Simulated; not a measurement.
Species: Bh. Configuration: [Rn] 5f14 6d4 7s2 7f1 (not the ground configuration). Method: non-relativistic Kohn-Sham, PBE, spin-polarised, spherical densities, point nucleus; open shells are filled with parallel spins first (spin-orbit coupling, left out, can overturn this in heavy ions); relativity is left out, which matters for an element this heavy; computed with a radial shooting solver on a logarithmic mesh with Libxc functionals. Some entries of the table are withheld. Estimate them.

orbital,occ.,eigenvalue (eV),<1/r> (bohr^-1),<r> (bohr)
1s down,1,-137478.9,106.4,0.01412
1s up,1,-137478.9,106.4,0.01412
2s up,1,-24594.67,25.40,0.05876
2s down,1,-24594.54,25.40,0.05876
2p up,3,-23916.11,25.46,0.04946
2p down,3,-23916.00,25.46,0.04946
3s up,1,-6522.173,10.14,0.1446
3s down,1,-6522.125,10.14,0.1446
3p up,3,-6178.815,10.11,0.1366
3p down,3,-6178.770,10.11,0.1366
3d up,5,-5536.998,10.08,0.1177
3d down,5,-5536.919,10.08,0.1177
4s up,1,-1789.988,4.733,0.3005
4s down,1,-1789.913,4.733,0.3005
4p up,3,-1622.950,4.666,0.2978
4p down,3,-1622.868,4.666,0.2978
4d up,5,-1309.262,4.538,0.2895
4d down,5,-1309.159,4.538,0.2895
4f up,7,-868.1213,4.350,0.2686
4f down,7,-868.0241,4.350,0.2686
5s up,1,-419.9972,2.302,0.5955
5s down,1,-419.8128,2.301,0.5955
5p up,3,-348.8733,2.217,0.6121
5p down,3,-348.6921,2.216,0.6121
5d up,5,-220.6606,2.031,0.6541
5d down,5,-220.4636,2.032,0.6539
6s up,1,-69.4769,0.9954,1.300
6s down,1,-67.5798,1.005,1.291
5f up,7,-61.2038,1.645,(1)
5f down,7,-60.7899,1.651,(2)
6p up,3,-47.9770,0.8987,1.429
6p down,3,-45.7884,0.9074,1.420
6d up,4,-15.9784,0.6628,1.918
7s up,1,-10.3462,0.3806,3.274
7s down,1,-9.2744,0.3621,3.410
7f up,1,-0.4035,0.05038,26.93

Answer. 
(1) 5f up <r> (bohr): 0.7891
(2) 5f down <r> (bohr): 0.7851

Timing: the calculation behind this took 0.76 s of wall time on one thread (processor not recorded).
